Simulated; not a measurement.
The numbers below are computed, except where a source is named.
All-electron atom: Ar III in [Ne] 3p4 4s2 (not the ground configuration). Level of theory: scalar-relativistic Kohn-Sham, PBE, spin-polarised, spherical densities, point nucleus; open shells are filled with parallel spins first (a radial shooting solver on a logarithmic mesh with Libxc functionals).

Local quantities along the radius. ELF = 1/(1 + alpha^2) is the electron localisation function; alpha = (tau - tau_W)/tau_unif compares the Pauli kinetic energy density with that of the uniform gas (summed over spins). tau is taken from the large components.

```
   r/bohr * ELF (the largest magnitude, 1, reaches the edge; | marks zero)
 0.002781 |                                                      *
 0.003161 |                                                      *
 0.003621 |                                                      *
 0.004115 |                                                      *
 0.004677 |                                                      *
 0.005316 |                                                      *
 0.006091 |                                                      *
 0.006922 |                                                      *
 0.007868 |                                                      *
 0.008942 |                                                      *
  0.01024 |                                                      *
  0.01164 |                                                      *
  0.01323 |                                                      *
  0.01504 |                                                      *
  0.01723 |                                                      *
  0.01958 |                                                      *
  0.02226 |                                                      *
   0.0253 |                                                      *
  0.02898 |                                                      *
  0.03294 |                                                      *
  0.03744 |                                                      *
  0.04255 |                                                      *
  0.04875 |                                                     *
  0.05541 |                                                     *
  0.06298 |                                                    *
  0.07157 |                                                 *
    0.082 |                                           *
   0.0932 |                                   *
   0.1059 |                        *
   0.1204 |                *
   0.1379 |             *
   0.1568 |              *
   0.1782 |                  *
   0.2025 |                          *
    0.232 |                                   *
   0.2637 |                                         *
   0.2997 |                                            *
   0.3406 |                                              *
   0.3902 |                                              *
   0.4435 |                                            *
   0.5041 |                                     *
   0.5729 |                       *
   0.6564 |         *
    0.746 |     *
   0.8479 |       *
   0.9637 |                 *
    1.104 |                            *
    1.255 |                                *
    1.426 |                            *
    1.621 |                  *
    1.857 |        *
    2.111 |     *
    2.399 |       *
    2.726 |                     *
    3.124 |                                           *
     3.55 |                                                   *
    4.035 |                                                     *
    4.586 |                                                      *
    5.254 |                                                      *
    5.971 |                                                      *
    6.787 |                                                      *
    7.714 |                                                      *
    8.837 |                                                      *
```

On this mesh the ELF has minima near r = 0.14, 0.75, 2.1 bohr, which separate the shells, and maxima near 0.34 (0.85), 1.3 (0.60).

Time and hardware: the run behind this took 0.17 s (wall time) on one thread (processor not recorded).
